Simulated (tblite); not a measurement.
Compound: C2H10AsSi2 (doublet state).
Numbering: `[CH3:1][CH2:2][SiH2:3][AsH:4][SiH2:5]` (hydrogens: H6, H7, H8 on C1; H9, H10 on C2; H11, H12 on Si3; H13 on As4; H14, H15 on Si5)

Computed with GFN2-xTB (tblite), gas phase: L-BFGS steps from a force-field or distance-geometry start until the largest atomic force falls under 0.01 eV/Å.

Step 17: E = -412.3460 eV
```
atom  x, y, z in Å  |  force x, y, z in eV/Å
C1     -2.6116   -0.2023    0.1359   -0.028   0.030  -0.011
C2     -1.2991    0.5390   -0.0738   -0.013  -0.059  -0.013
Si3     0.0307   -0.6442   -0.7715    0.029  -0.012  -0.002
As4     1.9119   -0.5611    0.5912    0.060  -0.105  -0.030
Si5     3.2488    0.9153   -0.6050    0.064   0.035   0.049
H6     -2.5122   -0.9162    0.9521   -0.045   0.004  -0.041
H7     -3.4234    0.4834    0.3710   -0.019   0.016   0.070
H8     -2.8835   -0.7491   -0.7648   -0.036   0.017   0.017
H9     -0.9807    0.9752    0.8784    0.024  -0.004  -0.025
H10    -1.4610    1.3721   -0.7591    0.014  -0.027   0.001
H11     0.2070   -0.3136   -2.2015    0.030  -0.019   0.010
H12    -0.5261   -2.0104   -0.7494    0.024   0.017   0.001
H13     2.5180   -1.7843   -0.0606   -0.039   0.118   0.008
H14     4.6941    0.6406   -0.4505   -0.057  -0.016   0.009
H15     3.0826    2.2636   -0.0200   -0.008   0.007  -0.045
```

Step 18: E = -412.3475 eV
```
atom  x, y, z in Å  |  force x, y, z in eV/Å
C1     -2.6140   -0.2022    0.1362    0.008   0.049  -0.012
C2     -1.3011    0.5375   -0.0733    0.049  -0.060  -0.032
Si3     0.0311   -0.6467   -0.7719    0.029   0.027   0.032
As4     1.9162   -0.5616    0.5904    0.007  -0.042  -0.032
Si5     3.2503    0.9177   -0.6085    0.009   0.018   0.065
H6     -2.5145   -0.9159    0.9511   -0.041  -0.025  -0.019
H7     -3.4226    0.4845    0.3745   -0.052   0.033   0.065
H8     -2.8860   -0.7468   -0.7650   -0.050   0.008   0.005
H9     -0.9805    0.9758    0.8774    0.016  -0.020  -0.024
H10    -1.4596    1.3709   -0.7592    0.002  -0.033  -0.004
H11     0.2116   -0.3136   -2.2012    0.023  -0.024   0.017
H12    -0.5241   -2.0130   -0.7492    0.018   0.011  -0.002
H13     2.5161   -1.7806   -0.0618   -0.005   0.062  -0.020
H14     4.6911    0.6379   -0.4473   -0.010  -0.016   0.008
H15     3.0816    2.2641   -0.0198   -0.003   0.010  -0.047
```

Step 19: E = -412.3485 eV
```
atom  x, y, z in Å  |  force x, y, z in eV/Å
C1     -2.6157   -0.2013    0.1363    0.014   0.043  -0.004
C2     -1.3015    0.5355   -0.0736    0.061  -0.041  -0.030
Si3     0.0322   -0.6481   -0.7716    0.027   0.037   0.042
As4     1.9190   -0.5627    0.5900   -0.028   0.024  -0.020
Si5     3.2511    0.9194   -0.6102   -0.030  -0.001   0.072
H6     -2.5170   -0.9161    0.9500   -0.035  -0.036  -0.009
H7     -3.4229    0.4858    0.3783   -0.049   0.037   0.052
H8     -2.8889   -0.7449   -0.7649   -0.057   0.010  -0.002
H9     -0.9801    0.9757    0.8761    0.014  -0.030  -0.019
H10    -1.4583    1.3694   -0.7593   -0.002  -0.035  -0.013
H11     0.2152   -0.3142   -2.2007    0.020  -0.026   0.020
H12    -0.5221   -2.0145   -0.7492    0.016   0.008  -0.003
H13     2.5147   -1.7763   -0.0634    0.026   0.004  -0.048
H14     4.6888    0.6359   -0.4447    0.023  -0.015   0.007
H15     3.0811    2.2644   -0.0205   -0.001   0.021  -0.044
```

Step 20: E = -412.3496 eV
```
atom  x, y, z in Å  |  force x, y, z in eV/Å
C1     -2.6176   -0.1997    0.1364    0.004   0.021   0.008
C2     -1.3010    0.5327   -0.0745    0.039  -0.009  -0.016
Si3     0.0342   -0.6492   -0.7708    0.020   0.026   0.034
As4     1.9217   -0.5635    0.5897   -0.057   0.079   0.000
Si5     3.2515    0.9212   -0.6108   -0.050  -0.022   0.071
H6     -2.5206   -0.9169    0.9485   -0.024  -0.035  -0.008
H7     -3.4240    0.4878    0.3836   -0.021   0.032   0.030
H8     -2.8934   -0.7424   -0.7648   -0.059   0.023   0.000
H9     -0.9794    0.9750    0.8741    0.017  -0.038  -0.010
H10    -1.4568    1.3670   -0.7597   -0.002  -0.034  -0.026
H11     0.2197   -0.3153   -2.1998    0.017  -0.026   0.025
H12    -0.5195   -2.0160   -0.7493    0.016   0.009  -0.003
H13     2.5136   -1.7713   -0.0665    0.056  -0.051  -0.073
H14     4.6868    0.6332   -0.4417    0.043  -0.012   0.007
H15     3.0803    2.2653   -0.0221    0.000   0.035  -0.038
```

**Question.** Estimate the geometry and energy of step 21. (The exact step hangs on the optimiser's Hessian estimate; all steps are aligned on step 20, rigid shifts and turns removed.)

**Answer.** E = -412.3512 eV, largest force 0.142 eV/Å
```
atom  x, y, z in Å  |  force x, y, z in eV/Å
C1     -2.6202   -0.1974    0.1368   -0.016  -0.012   0.023
C2     -1.2998    0.5287   -0.0760   -0.010   0.028   0.007
Si3     0.0373   -0.6504   -0.7693    0.006   0.002   0.012
As4     1.9244   -0.5633    0.5898   -0.076   0.103   0.021
Si5     3.2516    0.9234   -0.6095   -0.049  -0.040   0.057
H6     -2.5261   -0.9186    0.9464   -0.008  -0.024  -0.014
H7     -3.4257    0.4909    0.3913    0.029   0.018  -0.002
H8     -2.9007   -0.7383   -0.7646   -0.057   0.045   0.008
H9     -0.9781    0.9735    0.8713    0.021  -0.043   0.006
H10    -1.4548    1.3633   -0.7606    0.000  -0.029  -0.043
H11     0.2259   -0.3172   -2.1986    0.014  -0.027   0.031
H12    -0.5159   -2.0180   -0.7493    0.020   0.015  -0.002
H13     2.5134   -1.7658   -0.0720    0.077  -0.085  -0.084
H14     4.6851    0.6293   -0.4380    0.048  -0.003   0.007
H15     3.0792    2.2678   -0.0253    0.004   0.052  -0.028
```

The energy changes by -0.0015 eV. The first-order estimate −F·Δx gives -0.0020 eV and the mean of the old and new forces, exact on a quadratic surface, -0.0015 eV. The step makes an angle of 65° with the force vector and moves no atom by more than 0.008 Å.

The cost below is that of the whole relaxation. On an Arm Neoverse V2 with one thread, shared host with 96 logical CPUs at a one-minute load of 33, this took 0.88 s wall.
